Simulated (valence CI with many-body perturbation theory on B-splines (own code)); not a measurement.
# E1 line list for Sg100+

Calculated by relativistic CI+MBPT: four valence electrons over a frozen Dirac-Fock core [He], a basis of 11 s, 11 p, 10 d, 8 f, 5 g, 2 h functions for each j, with the one-electron correlation potential Σ1 (screened to all orders), the two-electron term Σ2, the three-electron term Σ3, Breit, model QED; selected single and double excitations, second order for the rest, scaled by the run's own slope (own B-spline code, finite nucleus).

The last digits are not significant, and no measured levels were compared; by estimate large intervals hold to a few tenths of a per cent, small ones and those within an open d or f shell to about a per cent. Among the levels kept, up to 1400 cm⁻¹ of a level comes from second order outside the variational space, and about a tenth of that is noise between levels of different J, which matters for small intervals.

Lines 101 to 150 of 600 in falling wavelength, among levels below 38296 eV, chosen from the strongest by gf and those to the six lowest levels. Wavelengths and rates use the calculated energies. Electric multipoles are in the length gauge, E1 and E2 with the static RPA response of the core. Weak lines are less certain than strong ones. Lines between different terms over intervals too small for the method are left out, as are lines whose strength nearly cancels. The highest levels of a list are the least certain.

Levels are named by their leading jj configuration (3d3/2^4 stands for four electrons in 3d with j = 3/2), which in mixed levels can hold well under half, so a name can repeat and another be missing. Letters in brackets count levels of one name in rising energy.

| λ vac (nm) | Upper | Lower | A (s⁻¹) | S (a.u.) with core polarisation | S without |
| --- | --- | --- | --- | --- | --- |
| 0.4826 | (2p1/2^2 2p3/2 3p3/2) J=1 | (2p1/2^2 2p3/2 3s) J=1 | 3.72e+13 | 6.19e-03 | 6.19e-03 |
| 0.4826 | (2p1/2^2 2p3/2 3d3/2) J=2 | (2p1/2^2 2p3/2 3p1/2) J=1 | 2.56e+13 | 7.10e-03 | 7.10e-03 |
| 0.4824 | (2s 2p1/2 2p3/2 3p3/2) J=2 [a] | (2s 2p1/2 2p3/2 3s) J=2 [b] | 1.61e+13 | 4.45e-03 | 4.45e-03 |
| 0.4821 | (2p1/2^2 2p3/2 3d3/2) J=2 | (2p1/2^2 2p3/2 3p1/2) J=2 | 2.54e+13 | 7.01e-03 | 7.01e-03 |
| 0.4817 | (2s 2p1/2^2 3p3/2) J=1 | (2s 2p1/2^2 3s) J=0 | 4.68e+13 | 7.74e-03 | 7.74e-03 |
| 0.4815 | (2s 2p1/2^2 3d3/2) J=1 | (2s 2p1/2^2 3p1/2) J=1 | 1.74e+13 | 2.88e-03 | 2.88e-03 |
| 0.4810 | (2s 2p1/2^2 3d3/2) J=2 | (2s 2p1/2^2 3p1/2) J=1 | 5.10e+13 | 1.40e-02 | 1.40e-02 |
| 0.4809 | (2s^2 2p3/2 3d3/2) J=3 | (2s^2 2p3/2 3p1/2) J=2 | 5.00e+13 | 1.92e-02 | 1.92e-02 |
| 0.4803 | (2p1/2^2 2p3/2 3d3/2) J=3 | (2p1/2^2 2p3/2 3p1/2) J=2 | 5.17e+13 | 1.98e-02 | 1.98e-02 |
| 0.4803 | (2s 2p1/2 2p3/2 3d3/2) J=2 [a] | (2s 2p1/2 2p3/2 3p1/2) J=2 [a] | 2.35e+13 | 6.43e-03 | 6.43e-03 |
| 0.4799 | (2s 2p1/2 2p3/2 3p3/2) J=1 [a] | (2s 2p1/2 2p3/2 3s) J=1 [a] | 5.41e+13 | 8.85e-03 | 8.85e-03 |
| 0.4796 | (2p1/2^2 2p3/2 3p3/2) J=1 | (2p1/2^2 2p3/2 3s) J=2 | 7.81e+12 | 1.28e-03 | 1.28e-03 |
| 0.4794 | (2s^2 2p3/2 3d3/2) J=1 | (2s^2 2p3/2 3p1/2) J=1 | 4.14e+13 | 6.76e-03 | 6.76e-03 |
| 0.4791 | (2s^2 2p3/2 3d3/2) J=1 | (2s^2 2p3/2 3p1/2) J=2 | 8.59e+12 | 1.40e-03 | 1.40e-03 |
| 0.4790 | (2p1/2^2 2p3/2 3d3/2) J=1 | (2p1/2^2 2p3/2 3p1/2) J=1 | 4.32e+13 | 7.03e-03 | 7.03e-03 |
| 0.4789 | (2s^2 2p1/2 3d3/2) J=2 | (2s^2 2p1/2 3p1/2) J=1 | 5.15e+13 | 1.40e-02 | 1.40e-02 |
| 0.4788 | (2s 2p1/2 2p3/2 3d3/2) J=2 [c] | (2s 2p1/2 2p3/2 3p1/2) J=1 [b] | 3.59e+13 | 9.72e-03 | 9.72e-03 |
| 0.4788 | (2p1/2^2 2p3/2 3p3/2) J=3 | (2p1/2^2 2p3/2 3s) J=2 | 4.80e+13 | 1.82e-02 | 1.82e-02 |
| 0.4787 | (2s 2p1/2 2p3/2 3d5/2) J=1 [a] | (2p1/2^2 2p3/2 3s) J=1 | 1.60e+13 | 2.60e-03 | 2.60e-03 |
| 0.4786 | (2s 2p1/2 2p3/2 3d3/2) J=2 [c] | (2s 2p1/2 2p3/2 3p1/2) J=2 [c] | 1.40e+13 | 3.79e-03 | 3.79e-03 |
| 0.4786 | (2s 2p1/2 2p3/2 3d3/2) J=2 [a] | (2s 2p1/2 2p3/2 3p1/2) J=1 [a] | 2.55e+13 | 6.91e-03 | 6.91e-03 |
| 0.4786 | (2s 2p1/2 2p3/2 3d3/2) J=3 [a] | (2s 2p1/2 2p3/2 3p1/2) J=2 [a] | 4.48e+13 | 1.70e-02 | 1.70e-02 |
| 0.4785 | (2p1/2^2 2p3/2 3d3/2) J=1 | (2p1/2^2 2p3/2 3p1/2) J=2 | 8.93e+12 | 1.45e-03 | 1.45e-03 |
| 0.4785 | (2s 2p1/2 2p3/2 3d3/2) J=3 [c] | (2s 2p1/2 2p3/2 3p1/2) J=2 [c] | 5.02e+13 | 1.90e-02 | 1.90e-02 |
| 0.4784 | (2s 2p1/2 2p3/2 3d3/2) J=1 [a] | (2s 2p1/2 2p3/2 3p1/2) J=2 [a] | 7.78e+12 | 1.26e-03 | 1.26e-03 |
| 0.4779 | (2s 2p1/2 2p3/2 3p3/2) J=3 [c] | (2s 2p1/2 2p3/2 3s) J=2 [c] | 6.35e+13 | 2.39e-02 | 2.39e-02 |
| 0.4778 | (2s 2p1/2 2p3/2 3p3/2) J=2 [c] | (2s 2p1/2 2p3/2 3s) J=1 [c] | 5.93e+13 | 1.59e-02 | 1.59e-02 |
| 0.4776 | (2s 2p1/2 2p3/2 3p3/2) J=2 [b] | (2s 2p1/2 2p3/2 3s) J=2 [b] | 3.71e+13 | 9.98e-03 | 9.98e-03 |
| 0.4774 | (2s 2p1/2 2p3/2 3d3/2) J=4 | (2s 2p1/2 2p3/2 3p1/2) J=3 | 5.19e+13 | 2.51e-02 | 2.51e-02 |
| 0.4772 | (2s 2p1/2 2p3/2 3d5/2) J=2 [b] | (2p1/2^2 2p3/2 3s) J=1 | 5.03e+12 | 1.35e-03 | 1.35e-03 |
| 0.4771 | (2s 2p1/2 2p3/2 3p3/2) J=2 [c] | (2s 2p1/2 2p3/2 3s) J=2 [c] | 9.26e+12 | 2.48e-03 | 2.48e-03 |
| 0.4768 | (2s 2p1/2 2p3/2 3d3/2) J=1 [a] | (2s 2p1/2 2p3/2 3p1/2) J=1 [a] | 4.37e+13 | 7.01e-03 | 7.01e-03 |
| 0.4767 | (2s^2 2p3/2 3p3/2) J=1 | (2s^2 2p3/2 3s) J=1 | 6.07e+13 | 9.74e-03 | 9.74e-03 |
| 0.4767 | (2s^2 2p3/2 3d3/2) J=0 | (2s^2 2p3/2 3p1/2) J=1 | 5.08e+13 | 2.72e-03 | 2.72e-03 |
| 0.4763 | (2s 2p1/2 2p3/2 3d3/2) J=1 [c] | (2s 2p1/2 2p3/2 3p1/2) J=0 | 3.50e+13 | 5.59e-03 | 5.59e-03 |
| 0.4762 | (2p1/2^2 2p3/2 3d3/2) J=0 | (2p1/2^2 2p3/2 3p1/2) J=1 | 5.31e+13 | 2.83e-03 | 2.83e-03 |
| 0.4760 | (2s 2p1/2 2p3/2 3d3/2) J=1 [c] | (2s 2p1/2 2p3/2 3p1/2) J=1 [b] | 9.51e+12 | 1.52e-03 | 1.52e-03 |
| 0.4758 | (2s 2p1/2 2p3/2 3p3/2) J=2 [a] | (2s 2p1/2 2p3/2 3s) J=1 [a] | 2.69e+13 | 7.16e-03 | 7.16e-03 |
| 0.4755 | (2s 2p1/2 2p3/2 3d3/2) J=3 [b] | (2s 2p1/2 2p3/2 3p1/2) J=3 | 2.41e+13 | 8.96e-03 | 8.96e-03 |
| 0.4751 | (2s 2p1/2 2p3/2 3d3/2) J=0 [a] | (2s 2p1/2 2p3/2 3p1/2) J=1 [a] | 5.35e+13 | 2.83e-03 | 2.83e-03 |
| 0.4750 | (2s 2p1/2 2p3/2 3d5/2) J=3 [b] | (2p1/2^2 2p3/2 3s) J=2 | 1.65e+13 | 6.10e-03 | 6.10e-03 |
| 0.4745 | (2s 2p1/2 2p3/2 3p3/2) J=3 [b] | (2s 2p1/2 2p3/2 3s) J=2 [b] | 2.82e+13 | 1.04e-02 | 1.04e-02 |
| 0.4742 | (2s 2p1/2 2p3/2 3d5/2) J=2 [b] | (2p1/2^2 2p3/2 3s) J=2 | 5.08e+12 | 1.34e-03 | 1.34e-03 |
| 0.4742 | (2s^2 2p3/2 3p3/2) J=3 | (2s^2 2p3/2 3s) J=2 | 7.44e+13 | 2.74e-02 | 2.74e-02 |
| 0.4741 | (2s 2p1/2 2p3/2 3p3/2) J=4 | (2s 2p1/2 2p3/2 3s) J=3 | 7.42e+13 | 3.51e-02 | 3.51e-02 |
| 0.4738 | (2s^2 2p3/2 3p3/2) J=1 | (2s^2 2p3/2 3s) J=2 | 1.26e+13 | 1.99e-03 | 1.99e-03 |
| 0.4737 | (2s^2 2p1/2 3d3/2) J=1 | (2s^2 2p1/2 3p1/2) J=1 | 1.83e+13 | 2.88e-03 | 2.88e-03 |
| 0.4737 | (2s 2p1/2 2p3/2 3p3/2) J=3 [a] | (2s 2p1/2 2p3/2 3s) J=2 [a] | 7.34e+13 | 2.70e-02 | 2.70e-02 |
| 0.4734 | (2s 2p1/2 2p3/2 3d3/2) J=2 [b] | (2s 2p1/2 2p3/2 3p1/2) J=3 | 1.22e+13 | 3.21e-03 | 3.21e-03 |
| 0.4731 | (2s 2p1/2 2p3/2 3p3/2) J=1 [b] | (2s 2p1/2 2p3/2 3s) J=2 [b] | 5.76e+13 | 9.03e-03 | 9.03e-03 |

Time and hardware: the run behind this took 2.3 min on one thread of Intel Xeon Platinum 8259CL (Skylake/Cascade Lake). The host was shared, so the time is rough.
